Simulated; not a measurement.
The numbers below are computed, except where a source is named.
Kinetic energies: the exact non-interacting value of the Kohn-Sham orbitals and orbital-free approximations, in hartree. Species: Yb2+ [Xe] 4f14; Hg [Hg]; Re [Xe] 4f14 5d5 6s2; Be [He] 2s2. Code: a radial shooting solver on a logarithmic mesh with Libxc functionals. Model: non-relativistic Kohn-Sham, PBE, spin-polarised, spherical densities, point nucleus. Every spin shell is full or empty, so the densities are truly spherical. Functionals are evaluated on that one density, not self-consistently.

functional         Yb2+       Hg       Re       Be
exact           13391.0  18408.3  15784.2  14.5583
Thomas-Fermi      12736    17558    15035   13.071
von Weizsacker   4966.2   6517.1   5714.9   13.618
TF + vW/9         13288    18282    15670   14.584
TF + vW/5         13729    18861    16178   15.795
APBEK             13388    18416    15787   14.579
revAPBEK          13408    18441    15809   14.699
Perdew 92         13289    18283    15671   14.587
Thakkar           13283    18264    15659   14.613
Pearson           13265    18254    15644   13.953
PG1               15135    20691    17788   21.392
DePristo-Kress    13357    18371    15749   14.363
Ernzerhof         13318    18320    15704   14.891

Cost: 4 timed runs behind this took 0.08 to 0.26 s of wall time each, on one thread (processor not recorded).
